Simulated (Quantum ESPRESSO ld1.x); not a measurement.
The numbers below are computed, except where a source is named.
The aim is neutral radium in [Rn] 7s2. This ld1.x (Quantum ESPRESSO 7.5) run was made with `OMP_NUM_THREADS=1 ld1.x < ld1.in > ld1.out`. Can the result be used? Name any fault.

```
 &input
    zed=88.0,
    iswitch=1,
    rel=1,
    dft='PZ',
    config='[Rn] 7s2 3f1',
    prefix='ld1',
    max_out_wfc=37,
    file_charge='ld1.rho',
 /
```

Output (excerpt):

```
     Program LD1 v.7.5 starts

 %%%%%%%%%%%%%%%%%%%%%%%%%%%%%%%%%%%%%%%%%%%%%%%%%%%%%%%%%%%%%%%%%%%%%%%%%%%%%%
     Error in routine el_config (17):
     main/angular quantum number mismatch
 %%%%%%%%%%%%%%%%%%%%%%%%%%%%%%%%%%%%%%%%%%%%%%%%%%%%%%%%%%%%%%%%%%%%%%%%%%%%%%

     stopping ...
```

Answer. No (refused). The line at issue: config='[Rn] 7s2 3f1'. The program stops in el_config with "main/angular quantum number mismatch": l must be smaller than n. The sound input gives -24961.541 hartree.
